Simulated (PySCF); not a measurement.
Compound: C5H10NS (charge -1).
Z-matrix (Å and degrees, GFN2-xTB geometry), rows numbered from 1:
```
C 
N   1  1.4366
C   2  1.2791  1  122.80
C   3  1.4894  2  136.07  1    -0.58
C   4  1.5293  3  111.31  2   152.26
C   4  1.5245  3  119.28  2    23.75
S   4  1.8268  3   93.28  2   -93.98
H   1  1.0984  2  113.62  3   -63.28
H   1  1.0957  2  111.43  3    59.45
H   1  1.0960  2  107.11  3   177.62
H   3  1.0913  2  112.20  1  -176.34
H   5  1.0903  4  109.95  3   167.10
H   5  1.0887  4  110.25  3    48.13
H   5  1.0945  4  110.78  3   -72.52
H   6  1.0856  4  111.19  3   -62.25
H   6  1.0916  4  108.98  3   179.19
H   6  1.0939  4  110.91  3    59.74
```

A PySCF run (density fitting, gas phase, GFN2-xTB geometry) gave HOMO 5.44 eV, LUMO 10.06 eV.

Problem. Which of these levels was it?
A. revPBE/pcSseg-1
B. wB97X/pcSseg-0
C. PBE0/STO-3G
D. PBE0/pcSseg-1
E. revPBE/6-311G**

Solution. C. It is PBE0/STO-3G. All candidates on this geometry:

| level and settings | kind | basis functions | SCF cycles | E (Eh) | HOMO (eV) | LUMO (eV) |
| --- | --- | --- | --- | --- | --- | --- |
| revPBE/pcSseg-1 | GGA | 176 | 17 | -649.3034 | 0.86 | 4.04 |
| revPBE/6-311G**, start guess atom | GGA | 194 | 14 | -649.4231 | 0.66 | 3.91 |
| PBE0/STO-3G | global hybrid | 49 | 13 | -641.4267 | 5.44 | 10.06 |
| PBE0/pcSseg-1 | global hybrid | 176 | 14 | -649.0073 | -0.21 | 4.81 |
| wB97X/pcSseg-0 | range-separated hybrid | 87 | 14 | -648.4035 | -1.92 | 7.45 |

The nearest other candidate, by the summed differences of HOMO and LUMO, is wB97X/pcSseg-0: its HOMO differs by -7.36 eV and its LUMO by -2.61 eV. Cycle counts include a coarse-grid stage where the run had one. All basis functions are spherical, in the Pople sets too. The HOMO energy is positive at PBE0/STO-3G, revPBE/6-311G** and revPBE/pcSseg-1; such an orbital is held in place by the finite basis.

Wall-clock times with 17 atoms in the input: PBE0/STO-3G NMR shielding, 9.2 s; wB97X/pcSseg-0 NMR shielding, 18 s; PBE0/pcSseg-1 NMR shielding, 37 s; revPBE/pcSseg-1 NMR shielding, 65 s; revPBE/6-311G** NMR shielding, 75 s. They ran on one thread of Intel Xeon Platinum 8259CL. This isn't a like-for-like benchmark. The hosts were shared, so the times are rough.
